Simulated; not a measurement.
A nudged elastic band was laid between two geometries of CH$_{5}$ClGe (8 atoms, charge 0, multiplicity 1).

Theory: RKS PBE0-D4/def2-SVP.

- movable images: 5
- climbing image: yes
- spring: 5.0 eV/Å²
- optimiser: quadratic models (default)
- start path: through a guess of the saddle point
- force threshold: 0.03 eV/Å
- iteration limit: 60
- end points: relaxed

First end point:

```xyz
8
Properties=species:S:1:pos:R:3
Ge 0.450 -0.029 0.041
C 0.921 0.007 1.923
H 0.022 -0.131 2.540
H 1.634 -0.801 2.145
H 1.383 0.971 2.177
H 1.678 0.118 -0.874
Cl -0.824 1.687 -0.356
H -0.367 -1.276 -0.336
```

Last end point:

```xyz
8
Properties=species:S:1:pos:R:3
Ge 0.065 0.045 -1.095
C 1.354 -0.024 1.819
H 0.314 -0.365 1.903
H 1.987 -0.606 2.502
H 1.410 1.045 2.059
H 1.741 -0.177 0.795
Cl -1.125 1.716 -0.303
H -0.849 -1.087 -0.423
```

Q: What changes between the two ends?

A: Bonds broken: Ge1–C2, Ge1–H6. Bonds formed: C2–H6. CH5ClGe becomes CH4 + ClGeH.

Q: Give the energies along the band, and the barrier.

A: It converged. The highest image is number 3 of 0 to 6, 2.79 eV above the first end and 1.77 eV above the last; the last end lies 1.03 eV above the first. Neighbouring images differ by up to 1.8 eV, so the band resolves the path poorly. A vibrational analysis at the climbing image gives one clearly imaginary mode, 1211i cm⁻¹: a first-order saddle point. The orbitals stay closed-shell, which can raise the energy where a bond breaks towards radicals; this wasn't checked here.

```tsv
image	path coordinate (Å)	energy (eV)	Ge1–C2 (Å)	Ge1–H6 (Å)	C2–H6 (Å)
0	0.00	0.00	1.94	1.54	2.90
1	0.65	0.03	1.93	1.53	2.80
2	1.30	1.02	1.95	1.50	2.24
3	1.95	2.79	2.28	1.54	1.70
4	2.97	1.04	2.98	2.24	1.11
5	3.99	1.02	3.20	2.67	1.10
6	5.02	1.03	3.19	2.54	1.11
```

Q: What is the geometry of the highest image?

A: 
```xyz
8
Properties=species:S:1:pos:R:3
Ge 0.369 -0.019 -0.459
C 1.037 0.011 1.716
H 0.054 0.233 2.154
H 1.400 -0.988 1.987
H 1.753 0.789 2.014
H 1.719 0.333 0.196
Cl -1.130 1.546 -0.216
H -0.304 -1.359 -0.135
```

The run took 3.2 min on 2 threads of Arm Neoverse V2 (shared host), peak memory 0.19 GiB.
